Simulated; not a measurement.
Excited configurations of Fm: one electron is placed in a higher orbital outside [Rn] 5f12 7s1. The ground configuration is [Rn] 5f12 7s2. Method: Dirac Kohn-Sham, PBE, spin-unpolarised, spherical densities, finite nucleus; open shells fill j = l - 1/2 first; Fermi nuclear charge, rms radius 5.89 fm (estimated from 0.836 A^(1/3) + 0.57 fm); computed with a radial shooting solver on a logarithmic mesh with Libxc functionals. Excitation = E - E(ground); binding = E(ion) - E, where the ion is the core of charge +1; n* = 1/sqrt(2 binding) in atomic units, and the quantum defect is n - n*.

outer orbital  excitation (eV)  binding (eV)     n*  quantum defect  eigenvalue (eV)  <r> (bohr)
6d3/2                    3.288         3.451  1.986           4.014           -0.794       4.088
6f5/2                    5.817         0.922  3.841           2.159           -0.430       17.00
7p1/2                    2.843         3.896  1.869           5.131           -1.913       5.155
7d3/2                    5.296         1.443  3.071           3.929           -0.715       11.99
7f5/2                    6.096         0.643  4.599           2.401           -0.367       28.71

The Delta-SCF ionisation energy is 6.739 eV (NIST Atomic Spectra Database: 6.5 eV, semi-empirical). Self-interaction in the functional shifts the binding energies and quantum defects, so they are the method's values and not measured ones. Spin polarisation and multiplet splitting are left out, so open shells lie too high by an amount that depends on their filling.

Beside tabulated values, note that spin-unpolarised runs miss the spin-polarisation part of the exchange energy of open shells.

Time and hardware: 7 timed runs behind this needed 0.26 to 0.38 s of wall time each (median 0.31 s), on one thread (processor not recorded).
